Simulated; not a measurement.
Calculated with a radial shooting solver on a logarithmic mesh with Libxc functionals: scalar-relativistic Kohn-Sham, PBE, spin-unpolarised, spherical densities, finite nucleus; Fermi nuclear charge, rms radius of each element as measured or else 0.836 A^(1/3) + 0.57 fm. Each species is in its NIST ground configuration. Rank Os3+, Fe3+, Hs3+, Ru3+ by radius at which the density is 0.001 e/bohr^3 (bohr), largest first.

Answer. Hs3+ 3.77, Os3+ 3.40, Ru3+ 3.23, Fe3+ 2.75.

Run times: 8 timed runs behind this took 0.09 to 0.24 s of wall time each (median 0.15 s), on one thread (processor not recorded).
